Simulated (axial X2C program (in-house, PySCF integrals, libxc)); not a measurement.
**Low determinants of RaSe at the PBE0 level, 2c**

All values were computed with an in-house all-electron X2C program for linear molecules (integrals from PySCF). Two-component (2c) means X2C with spin–orbit coupling and atomic mean-field two-electron Coulomb and Gaunt terms. Basis: Ra dyall-v2z [13s15p10d5f], Se dyall-v2z [7s8p5d] (cores contracted in-house); Gaussian nuclei, density fitting, unrestricted open shells. Masses: Ra 226.025 u, Se 79.917 u.

Search at 2.800 Å (vertical energies from the lowest determinant):

```tsv
ΔE (eV)	state	electrons beyond evenly filled partner blocks	electrons in ±ω = 1/2, 3/2, 5/2, 7/2
0.00	Ω = 0	none	72 36 12 2
0.98	Ω = 2	ω = 1/2, ω = 3/2	73 35 12 2
0.99	Ω = 1	ω = -1/2, ω = 3/2	73 35 12 2
1.20	Ω = 1	2 × ω = 1/2	72 36 12 2
2.79	Ω = 3	2 × ω = 3/2	72 36 12 2
2.95	Ω = 4	ω = 3/2, ω = 5/2	72 35 13 2
2.97	Ω = 1	ω = -3/2, ω = 5/2	72 35 13 2
```

Lowest determinant, Ω = 0 (closed shell): Re = 2.784 Å, ωe = 224.2 cm⁻¹.

The determinant in row 2 of the search, Ω = 2 (⟨Sz⟩ = 1.00, ⟨Lz⟩ = 1.00 at PBE0), was followed along the bond at PBE0; measured from the minimum of the lowest determinant it gives:

Te = 0.679 eV (5478 cm⁻¹), Re = 3.100 Å, ωe = 149.0 cm⁻¹.

Compare the bond of the determinant in row 2 with that of the lowest one.

At PBE0 its Re is 0.316 Å longer and its force constant, which goes as ωe², is 0.44 times that of the lowest determinant. T0 ≈ Te + Δωe/2 = 5478 + (-38) = 5440 cm⁻¹.

The search compares states at one distance, so a state with another bond length can lie lower; it is not exhaustive and yields mostly the lowest determinant of each block pattern, so other components and higher states of one pattern are missing. These are energies of single determinants, not of spin-adapted states; PBE0 term energies can be off by some tenths of an eV, and the functional has no current term. Open-shell Ω = 0 determinants with evenly filled partner blocks cannot be reached by this program, so the Ω shown need not be the lowest component.

Timing: 3 timed runs behind this (inputs of 2 atoms) took 11 to 40 s of wall time each, on one thread (processor not recorded).
